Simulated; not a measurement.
`[F][Zn-]1[O]C(C(F)(F)F)=CC(C(F)(F)F)=[O+]1` and `FC(F)(F)C1=CC(C(F)(F)F)=[O+][In-]([F])([F])[O]1` differ in one atom or group.

PBE0-D4/def2-TZVP geometries, multiplicity 1.

Elements past krypton have def2 core potentials. Scalar relativity is left out up to krypton.

```json
{"property": "HOMO–LUMO gap (B3LYP/def2-TZVPP) / eV", "`[F][Zn-]1[O]C(C(F)(F)F)=CC(C(F)(F)F)=[O+]1`": "4.87"}
{"property": "LUMO energy (PBE/def2-TZVPP) / eV", "`[F][Zn-]1[O]C(C(F)(F)F)=CC(C(F)(F)F)=[O+]1`": "-4.22"}
{"property": "HOMO energy (PBE/def2-TZVPP) / eV", "`[F][Zn-]1[O]C(C(F)(F)F)=CC(C(F)(F)F)=[O+]1`": "-7.44"}
{"property": "size of the dipole moment (ωB97M-V/def2-TZVPP) / D", "`[F][Zn-]1[O]C(C(F)(F)F)=CC(C(F)(F)F)=[O+]1`": "3.15"}
{"property": "HOMO–LUMO gap (PBE0/def2-TZVPP) / eV", "`[F][Zn-]1[O]C(C(F)(F)F)=CC(C(F)(F)F)=[O+]1`": "5.27"}
{"property": "HOMO energy (B3LYP/def2-TZVPP) / eV", "`[F][Zn-]1[O]C(C(F)(F)F)=CC(C(F)(F)F)=[O+]1`": "-8.52"}
```

(1) Give the same properties after the change, and the shifts. (Estimate.)

Results:

(1) Computed: 
```csv
property,`FC(F)(F)C1=CC(C(F)(F)F)=[O+][In-]([F])([F])[O]1`,shift
HOMO–LUMO gap (B3LYP/def2-TZVPP) / eV,4.82,-0.05
LUMO energy (PBE/def2-TZVPP) / eV,-4.48,-0.26
HOMO energy (PBE/def2-TZVPP) / eV,-7.76,-0.32
size of the dipole moment (ωB97M-V/def2-TZVPP) / D,2.96,-0.19
HOMO–LUMO gap (PBE0/def2-TZVPP) / eV,5.22,-0.05
HOMO energy (B3LYP/def2-TZVPP) / eV,-8.76,-0.24
```

With PBE0 the HOMO falls by 0.25 eV and the LUMO falls by 0.30 eV, so the gap narrows by about 0.05 eV. PBE moves the HOMO by -0.32 eV and ωB97M-V by -0.25 eV. Dipoles are sizes alone; their direction can turn.

B3LYP here is the variant with VWN-RPA as its local correlation; programs differ in this.

Wall-clock times of runs on species here (16 to 17 atoms): PBE0-D4/def2-TZVPP single point (2 runs), 3 to 3.6 s each; B97M-V/def2-TZVPP single point (2 runs), 4.5 to 4.9 s each; wB97M-V/def2-TZVPP single point (2 runs), 5.5 to 8.5 s each; PBE0-D4/def2-TZVP relaxation (2 runs), 37 to 77 s each; PBE0-D4/def2-TZVP vibrational analysis, 2.5 min. They ran on one NVIDIA H100 GPU, with 11 threads of AMD EPYC 7R13 (where recorded). Some hosts were shared, and the program was a development build.
